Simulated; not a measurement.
Consider the ligand exchange at a B–N bond: `BN` + `CN[SiH2]N` → `BN(C)[SiH2]N` + NH₃.

Calculated with an electronic-structure code (gas phase, PBE0-D4/def2-TZVP geometries, no zero-point term in ΔE). CBS: MP2 limit from def2 TZ/QZ plus the TZ coupled-cluster correction, frozen cores. This one scheme is used for every species. One conformer a species, not always the lowest.

```tsv
level	ΔE (kcal/mol)
SCS-MP2/def2-TZVPP	0.2
HF/def2-QZVPP	3.6
```

Problem. What does CCSD(T)/CBS give? (Estimate.)

Solution. Computed: 0.0 kcal/mol. The listed levels differ from it by 0.2, 3.6 kcal/mol.

Largest T1 diagnostic among the species: 0.012.

The D4 term adds −1.8 kcal/mol with B3LYP and −1.0 kcal/mol with PBE0; it sums over pairs of atoms, weighted by their polarisabilities, and B3LYP, whose exchange is more repulsive, gets the larger term. In def2-TZVPP, CCSD(T) changes the Hartree–Fock value by −3.9 kcal/mol (the triples alone add −0.7 kcal/mol) and MP2 changes it by −4.2 kcal/mol.

B3LYP here is the variant with VWN-RPA as its local correlation; programs differ in this.

CCSD(T)/CBS has its own doubt, a few kJ/mol and more with outer-core shells, so smaller differences from it don't rank the levels.

Wall-clock times of runs on species here (4 to 14 atoms): PBE0-D4/def2-TZVPP single point (4 runs), 0.46 to 3 s each; CCSD(T)/def2-TZVPP single point (4 runs), 1.6 s to 3.9 min each. They ran on 2 to 4 threads of various AMD EPYC and Arm Neoverse processors (where recorded). Some hosts were shared, so the times are rough. The program was a development build.
